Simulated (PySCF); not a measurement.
C₃H₃, doublet, geometry from GFN2-xTB; PBE0/6-311G** in PySCF.

A correct input:

The PySCF input:
```python
from pyscf import gto, scf, dft

mol = gto.M(
    atom='''
C     0.001759   -0.000791    0.334463
C     0.008043   -0.003618    1.529031
C    -0.005905    0.002656   -1.122681
H     0.039968    1.030221   -1.479448
H     0.857477   -0.551204   -1.487490
H    -0.920825   -0.468500   -1.477940
''',
    basis='6-311g**',
    charge=0,
    spin=1,
    verbose=4,
)

mf = dft.UKS(mol)
mf.xc = 'pbe0'
mf.kernel()
```

It converges to -115.79419 Eh.

Edit:
```diff
     spin=1,
+    max_memory=4,
 )
```

Q: Predict the outcome of the edited job.

A: max_memory was typed in GB, but PySCF reads MB. The program accepts it and gives the same energy as the correct input, -115.79419 Eh, so here the slip does no harm.

Edit:
```diff
     atom='''
-C     0.001759   -0.000791    0.334463
-C     0.008043   -0.003618    1.529031
-C    -0.005905    0.002656   -1.122681
-H     0.039968    1.030221   -1.479448
-H     0.857477   -0.551204   -1.487490
-H    -0.920825   -0.468500   -1.477940
+C     0.00175930   -0.00079138    0.33446282
+C     0.00804284   -0.00361788    1.52903105
+C    -0.00590540    0.00265640   -1.12268107
+H     0.00097559    0.15679103   -1.17619603
+H     0.85747672   -0.55120368   -1.48748952
+H    -0.92082503   -0.46849982   -1.47793980
 ''',
```

Q: What does the program do after this edit?

A: Atom 4 was placed far too close to atom 3. The run ends without an error, but with the wrong result: -105.95474 Eh against -115.79419 Eh for the correct input (9.84 Eh). Signs: nuclear repulsion 71.00 Eh in place of 53.40 Eh; <S^2> 0.78 in place of 0.75.

Edit:
```diff
 ''',
-    basis='6-311g**',
+    basis='6-3111g**',
     charge=0,
```

Q: What does the program do after this edit?

A: The basis name is misspelt as 6-3111g**. The program stops before any SCF cycle: `KeyError: '63111g**'`.

Edit:
```diff
     atom='''
-C     0.001759   -0.000791    0.334463
-C     0.008043   -0.003618    1.529031
-C    -0.005905    0.002656   -1.122681
-H     0.039968    1.030221   -1.479448
-H     0.857477   -0.551204   -1.487490
-H    -0.920825   -0.468500   -1.477940
+C     0.00175930   -0.00079138    0.33446282
+C     0.00804284   -0.00361788    1.52903105
+C    -0.00590540    0.00265640   -1.12268107
+H     0.03996787    1.03022063   -1.47944750
+H     0.85747672   -0.55120368   -1.48748952
+H    -0.92082503   -0.46849982
 ''',
```

Q: Predict the outcome of the edited job.

A: The z coordinate of atom 6 was lost. The program stops before any SCF cycle: `ValueError: Coordinates error in H    -0.92082503   -0.46849982`.
